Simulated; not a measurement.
# One elementary step

Start structure (GaHClF, closed shell), relaxed at PBE0-D4/def2-TZVP:

```
4
angstrom
Ga -1.3426 -1.6098 -1.0937
F -0.2442 -0.1790 -0.9010
H 0.5454 0.6536 0.4477
Cl 1.0413 1.1353 1.5471
```

The step: GaF + HCl → GaCl + HF; bonds formed: Ga1–Cl4, F2–H3; bonds broken: Ga1–F2, H3–Cl4. Computed with an electronic-structure code (basis: def2-TZVPP and def2-QZVPP); correlated methods freeze the cores. Filled d shells of the heavier atoms are correlated. The def2 sets are not built for correlating such inner shells, so the correlated values are less sure here. Extrapolation: Hartree–Fock as exp(−7.88 √X), correlation as X^−2.97. Energies below are by CCSD(T) at an estimated basis limit (MP2 extrapolated from triple and quadruple zeta, plus CCSD(T) − MP2 in triple zeta).

Task: What are the electronic barrier and the energy of the step, from the start structure to the end structure? (Judge from chemistry; the value comes from the calculation.)

Result: The calculation gives: Barrier 4.66 kcal/mol; step energy -6.03 kcal/mol (downhill); reverse barrier, their difference, 10.69 kcal/mol. Barrier and step energy count from the start structure, the reverse barrier from the end structure.

The saddle point: One imaginary mode of 284i cm⁻¹.
```csv
pair,start (Å),saddle (Å),end (Å)
Ga1–Cl4,4.49,2.74,2.30
F2–H3,1.77,1.30,0.95
Ga1–F2,1.81,1.96,2.60
H3–Cl4,1.30,1.43,2.09
```

Zero-point energy (harmonic, PBE0-D4): ZPE is 6.30 kcal/mol at the start and 5.53 kcal/mol at the saddle, so the barrier goes from 4.66 to 3.88 kcal/mol.

No T1 diagnostic of these runs exceeds 0.014.

For scale, one of the runs: CCSD(T)/def2-TZVPP, 135 basis functions, launched by `dft run in.yaml --threads 2 --pin off --events-out ev --progress --plain --max-ram 4352MiB`. Time: 17 s of wall clock on 2 CPU threads of an Arm Neoverse V1; the host was shared. Peak host memory: 0.69 GiB.
